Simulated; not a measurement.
Ionisation ladder of hassium, from Hs to Hs16+. Each ion is in the ground configuration listed by NIST, and IE = E(next ion) - E(this ion). Calculated with a radial shooting solver on a logarithmic mesh with Libxc functionals: scalar-relativistic Kohn-Sham, r2SCAN, spin-polarised, spherical densities, finite nucleus; open shells are filled with parallel spins first (spin-orbit coupling, left out, can overturn this in heavy ions); meta-GGA in the generalised Kohn-Sham scheme; Fermi nuclear charge, rms radius 5.97 fm (estimated from 0.836 A^(1/3) + 0.57 fm).

species      configuration  E (hartree)  IE, Delta-SCF (eV)  -e(HOMO) (eV)     HOMO  <r> HOMO (bohr)  IE, NIST (eV)       kind  error (eV)
Hs       [Rn] 5f14 6d6 7s2  -42530.6202               7.530          3.533  6d down             2.17            7.6  semi-emp.      -0.070
Hs+      [Rn] 5f14 6d5 7s2  -42530.3435              17.205         14.200  7s down             2.73           18.2  semi-emp.      -0.995
Hs2+     [Rn] 5f14 6d5 7s1  -42529.7112              30.295         24.887    6d up             1.87           29.3  semi-emp.      +0.995
Hs3+     [Rn] 5f14 6d4 7s1  -42528.5979              39.203         35.072    7s up             2.33           37.7  semi-emp.      +1.503
Hs4+         [Rn] 5f14 6d4  -42527.1572              51.828         45.830    6d up             1.74           51.2  semi-emp.      +0.628
Hs5+         [Rn] 5f14 6d3  -42525.2526              64.212         57.968    6d up             1.68           64.0  semi-emp.      +0.212
Hs6+         [Rn] 5f14 6d2  -42522.8928              77.026         70.596    6d up             1.63           78.1  semi-emp.      -1.074
Hs7+         [Rn] 5f14 6d1  -42520.0622              90.115         83.594    6d up             1.59           91.7  semi-emp.      -1.585
Hs8+             [Rn] 5f14  -42516.7505              160.68         148.85       5f            0.786            160     theory        +0.8
Hs9+             [Rn] 5f13  -42510.8455              184.82         168.97  6p down             1.20            174     theory       +10.9
Hs10+            [Rn] 5f12  -42504.0536              209.68         189.28  6p down             1.18            206     theory        +3.6
Hs11+            [Rn] 5f11  -42496.3481              235.22         210.14  6p down             1.16            227     theory        +8.2
Hs12+            [Rn] 5f10  -42487.7037              261.41         231.52  6p down             1.14            258     theory        +3.4
Hs13+             [Rn] 5f9  -42478.0971              288.20         253.40  6p down             1.12            285     theory        +3.2
Hs14+             [Rn] 5f8  -42467.5057              315.57         275.75  6p down             1.10            314     theory        +1.6
Hs15+             [Rn] 5f7  -42455.9087              353.41         298.56  6p down             1.08            351     theory        +2.4
Hs16+             [Rn] 5f6  -42442.9210              382.59         322.47  6p down             1.07            371     theory       +11.6

Reference values: NIST Atomic Spectra Database (exp. = measured, semi-emp. = semi-empirical, theory = theoretical value adopted there). The ionisation energy per charge of the ion left behind rises most, in proportion, at Hs8+ ([Rn] 5f14), from 11.264 to 17.854 eV. Against the entries that are not theoretical the mean signed error is -0.1 % and the largest -5.5 %. Open shells are spherical and high-spin; term and fine-structure splittings are not resolved. Spin-orbit splitting is averaged out at the scalar-relativistic level.

Timing: 18 timed runs behind this took 0.28 to 3.9 s of wall time each (median 0.32 s), on one thread (processor not recorded).
